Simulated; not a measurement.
A structure relaxed at PBE0-D4/def2-SVP, charge 0, singlet:

```xyz
14

B    -0.053   -0.031   -0.019
C    -0.995   -0.705    1.058
C    -0.386   -0.107   -1.564
H     0.208    1.268    0.337
B     1.419    0.835    0.520
H     1.668    0.891    1.699
H     2.134    1.346   -0.305
H     1.248   -0.412    0.197
H    -1.079   -1.787    0.860
H    -2.017   -0.301    0.973
H    -0.659   -0.573    2.096
H    -1.374    0.343   -1.759
H    -0.463   -1.160   -1.883
H     0.350    0.393   -2.209
```

(1) Give its formula, name or SMILES.

(2) Summarise the bond lengths by kind (pairs closer than 1.2 times the sum of covalent radii, bridged metal pairs left out).

## Answers

(1) diborane 1,1-di Me (C2H10B2).

(2) 2 × B–C 1.58 Å; 1 × B–B 1.79 Å; 6 × B–H 1.21 to 1.37 Å; 6 × C–H 1.10 Å.

Time and hardware: the PBE0-D4/def2-SVP relaxation behind this (14 atoms in its input) needed 6 s (wall time) on 4 threads of Arm Neoverse V2. The host was shared, so the time is rough. The program was a development build.
